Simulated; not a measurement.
Species: Tm5+. Configuration: [Kr] 4d10 4f11 5s2 5p5.

Calculated with a radial shooting solver on a logarithmic mesh with Libxc functionals: scalar-relativistic Kohn-Sham, r2SCAN, spin-polarised, spherical densities, finite nucleus; open shells are filled with parallel spins first (spin-orbit coupling, left out, can overturn this in heavy ions); meta-GGA in the generalised Kohn-Sham scheme; Fermi nuclear charge, rms radius 5.2256 fm.

Energy parts (hartree):
total: -13561.2263
kinetic: 14738.7905
electron-nucleus: -33160.3611
Hartree: 5143.4949
exchange-correlation: -283.1506

Orbitals (lengths in bohr, moments of r in powers of bohr; r(90%) holds 90 % of the orbital's charge):
\begin{tabular}{lrrrrr}
orbital & occ. & eigenvalue (hartree) & <1/r> & r(90%) & <r^4> \\ \hline
1s up & 1 & -2184.106 & 79.07 & 0.0363 & 8.090e-07 \\
1s down & 1 & -2184.101 & 79.07 & 0.0363 & 8.090e-07 \\
2s up & 1 & -371.6242 & 18.44 & 0.131 & 0.0001250 \\
2s down & 1 & -371.6229 & 18.44 & 0.131 & 0.0001250 \\
2p up & 3 & -328.3277 & 16.97 & 0.123 & 0.00009559 \\
2p down & 3 & -328.3238 & 16.97 & 0.123 & 0.00009558 \\
3s up & 1 & -86.02211 & 6.815 & 0.324 & 0.004681 \\
3s down & 1 & -85.95052 & 6.819 & 0.323 & 0.004671 \\
3p up & 3 & -72.84631 & 6.348 & 0.329 & 0.004968 \\
3p down & 3 & -72.77375 & 6.352 & 0.329 & 0.004955 \\
3d up & 5 & -56.55352 & 6.006 & 0.311 & 0.003902 \\
3d down & 5 & -56.49696 & 6.009 & 0.310 & 0.003888 \\
4s up & 1 & -19.36679 & 2.874 & 0.713 & 0.1128 \\
4s down & 1 & -19.21842 & 2.872 & 0.713 & 0.1128 \\
4p up & 3 & -15.00550 & 2.631 & 0.765 & 0.1486 \\
4p down & 3 & -14.85913 & 2.629 & 0.765 & 0.1487 \\
4d up & 5 & -9.18508 & 2.331 & 0.851 & 0.2261 \\
4d down & 5 & -9.03829 & 2.329 & 0.852 & 0.2268 \\
4f up & 7 & -2.78805 & 1.821 & 1.16 & 0.8573 \\
4f down & 4 & -2.64367 & 1.810 & 1.18 & 0.9184 \\
5s up & 1 & -4.43961 & 1.138 & 1.67 & 3.344 \\
5s down & 1 & -4.32290 & 1.127 & 1.68 & 3.458 \\
5p up & 3 & -3.31969 & 0.9875 & 1.90 & 5.628 \\
5p down & 2 & -3.22263 & 0.9749 & 1.92 & 5.898 \\
\end{tabular}

The highest occupied level is 4f down at -71.938 eV. The density falls to 0.001 e/bohr^3 at r = 2.82 bohr.

The calculation behind this took 0.31 s (wall time) on one thread (processor not recorded).
